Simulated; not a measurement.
`CC[SiH2]P` + `C#C[SiH2]O` → `CC[SiH2]O` + `C#C[SiH2]P`  (redistribution)

Isolated molecules relaxed with PBE0-D4/def2-TZVP; ΔE leaves out vibrations. CCSD(T)/CBS adds triple-zeta CCSD(T) − MP2 to the extrapolated MP2 energy (def2 sets, frozen cores). DFT in def2-TZVPP. B3LYP here is the variant with VWN-RPA as its local correlation; programs differ in this. One conformer a species, not always the lowest.

```csv
level,ΔE (eV)
PBE0-D4,0.03
B3LYP-D4,0.02
```

(1) What does CCSD(T)/CBS give? (Estimate.)

Largest T1 diagnostic among the species: 0.014.

## Answers

(1) The calculation gave: +0.03 eV. The listed levels differ from it by 0.00, -0.01 eV.

Leaving LDA and LC-ωPBE aside and taking each functional with its dispersion term where it has one, the values, not all of them listed here, spread over 0.01 eV, from B2PLYP to revPBE-D4.

CCSD(T)/CBS has its own doubt, a few kJ/mol and more with outer-core shells, so smaller differences from it don't rank the levels.

Wall times of runs on species here: PBE0-D4/def2-TZVP vibrational analysis (4 runs), 65 s to 2.8 min each. They ran on 2 to 4 threads of Arm Neoverse V1 or Intel Xeon Platinum 8581C (where recorded). Some shared hosts; development build.
